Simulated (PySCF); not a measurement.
One of the candidates below gave these computed data.

All candidates are C6H8O3.

| technique | computed result |
| --- | --- |
| 1H NMR | chemical shifts (computed TMS as zero) by class: 8.11 (1 H), 6.14 (1 H), 3.27 (1 H), 2.99 (1 H), 2.00 (1 H), 1.87 (1 H), 1.73 (1 H), 1.51 (1 H) ppm [GIAO PBE0/pcSseg-1] |
| Dipole | 2.89 D [PBE0/pcSseg-1] |
| 13C NMR | chemical shifts (computed TMS as zero) by class: 163.8 (1 C), 72.2 (1 C), 55.3 (1 C), 54.7 (1 C), 31.8 (1 C), 28.9 (1 C) ppm [GIAO PBE0/pcSseg-1] |
| Rotational structure | rotational constants A, B, C: 3.918, 1.084, 0.993 GHz [GFN2-xTB] |
| NMR, other nuclei | isotropic shieldings of nuclei other than C and H, by class: -99 (1 O), 111 (1 O), 310 (1 O) ppm [GIAO PBE0/pcSseg-1] |

The electronic properties come from PySCF, for the isolated species, density fitting. Levels stand in brackets. Geometry: GFN2-xTB, one conformer, isolated molecule. NMR classes are plain means over equivalent atoms (diastereotopic ones count apart unless rotation or inversion swaps them), as if these changed places fast.

Question: Which candidate is it?
A. `C=CO/C=C\C(=O)OC`
B. `O=CO[C@@H]1CC[C@H]2O[C@@H]12`
C. `CC1=C[C@@H](OC=O)OC1`
D. `C=C[C@@H]1OC[C@@H]1C(=O)O`
E. `C=C1[C@@H](C(=O)O)[C@H]1OC`

Answer: B. It is `O=CO[C@@H]1CC[C@H]2O[C@@H]12`. Numbering: `[O:1]=[CH:2][O:3][C@@H:4]1[CH2:5][CH2:6][C@H:7]2[O:8][C@@H:9]12`. Its formula, C6H8O3, gives 3 degrees of unsaturation: 2 rings and 1 π bond in the structure found. 6 carbons fall into 6 classes; from least to most shielded: ester carbonyl carbon [C2] (163.8 ppm), ring sp3 carbon bound to oxygen [C4] (72.2 ppm), ring sp3 carbon bound to oxygen [C9] (55.3 ppm), ring sp3 carbon bound to oxygen [C7] (54.7 ppm), ring CH2 carbon [C5] (31.8 ppm), ring CH2 carbon [C6] (28.9 ppm). Hydrogen classes from least to most shielded: 1 H on an ester carbonyl carbon, C2 (8.11 ppm), 1 H on an sp3 carbon bound to oxygen, C4 (6.14 ppm), 1 H on an sp3 carbon bound to oxygen, C7 (3.27 ppm), 1 H on an sp3 carbon bound to oxygen, C9 (2.99 ppm), 1 H on a ring CH2 carbon, C6 (2.00 ppm), 1 H on a ring CH2 carbon, C5 (1.87 ppm), 1 H on a ring CH2 carbon, C6 (1.73 ppm), 1 H on a ring CH2 carbon, C5 (1.51 ppm). The other shieldings belong to: -99 ppm, ester carbonyl oxygen [O1]; 111 ppm, ester single-bonded oxygen [O3]; 310 ppm, epoxide oxygen [O8]. The optimised geometry has point group C1 and is an asymmetric top.

The others, at the same levels:
- `C=C1[C@@H](C(=O)O)[C@H]1OC` fails: its computed 13C shifts are 173.6 (1 C), 141.4 (1 C), 117.4 (1 C), 64.6 (1 C), 60.3 (1 C), 25.8 (1 C) ppm, 1H shifts are 6.25 (1 H), 6.07 (1 H), 5.97 (1 H), 3.97 (1 H), 3.49 (3 H), 2.27 (1 H) ppm and rotational constant A is 1.861 GHz (against 3.918 GHz).
- `C=C[C@@H]1OC[C@@H]1C(=O)O` fails: its computed 13C shifts are 175.1 (1 C), 141.9 (1 C), 124.9 (1 C), 83.3 (1 C), 70.0 (1 C), 43.9 (1 C) ppm, 1H shifts are 6.16 (1 H), 6.11 (1 H), 6.00 (1 H), 5.81 (1 H), 5.55 (1 H), 5.17 (1 H), 4.78 (1 H), 3.84 (1 H) ppm and rotational constant A is 2.296 GHz (against 3.918 GHz).
- `C=CO/C=C\C(=O)OC` fails: its computed 13C shifts are 170.3 (1 C), 161.5 (1 C), 157.6 (1 C), 103.7 (1 C), 101.9 (1 C), 52.9 (1 C) ppm, 1H shifts are 6.64 (1 H), 6.57 (1 H), 5.31 (1 H), 5.13 (1 H), 4.73 (1 H), 3.84 (3 H) ppm and rotational constant A is 5.425 GHz (against 3.918 GHz).
- `CC1=C[C@@H](OC=O)OC1` fails: its computed 13C shifts are 164.3 (1 C), 153.4 (1 C), 128.3 (1 C), 104.3 (1 C), 82.6 (1 C), 15.1 (1 C) ppm, 1H shifts are 8.14 (1 H), 7.72 (1 H), 5.65 (1 H), 4.95 (1 H), 4.67 (1 H), 2.02 (3 H) ppm and rotational constant A is 4.627 GHz (against 3.918 GHz).

Each candidate is one conformer, not necessarily the lowest. The conformers computed, where there is a choice (atom-mapped SMILES and torsion angles):
- `[CH2:1]=[C:2]1[C@@H:3]([C:4](=[O:5])[OH:6])[C@H:7]1[O:8][CH3:9]`: C2–C3–C4–O5 23°, C3–C7–O8–C9 -80°, H–O6–C4–C3 179°
- `[CH2:1]=[CH:2][C@@H:3]1[O:4][CH2:5][C@@H:6]1[C:7](=[O:8])[OH:9]`: C1–C2–C3–O4 3°, C5–C6–C7–O8 -6°, H–O9–C7–C6 179°
- `[CH2:1]=[CH:2][O:3]/[CH:4]=[CH:5]\[C:6](=[O:7])[O:8][CH3:9]`: C1–C2–O3–C4 180°, C2–O3–C4–C5 180°, C4–C5–C6–O7 0°, C5–C6–O8–C9 180°
- `[CH3:1][C:2]1=[CH:3][C@@H:4]([O:5][CH:6]=[O:7])[O:8][CH2:9]1`: C3–C4–O5–C6 -132°, C4–O5–C6–O7 4°

The conformers of `O=CO[C@@H]1CC[C@H]2O[C@@H]12` aren't listed.

Run times: 5 timed runs behind this (PBE0/pcSseg-1 NMR shielding; inputs of 17 atoms) needed 15 to 93 s of wall time each (median 27 s), on one thread of Intel Xeon Platinum 8259CL or Intel Xeon at 2.5 GHz (where recorded). Some hosts were shared, so the times are rough.
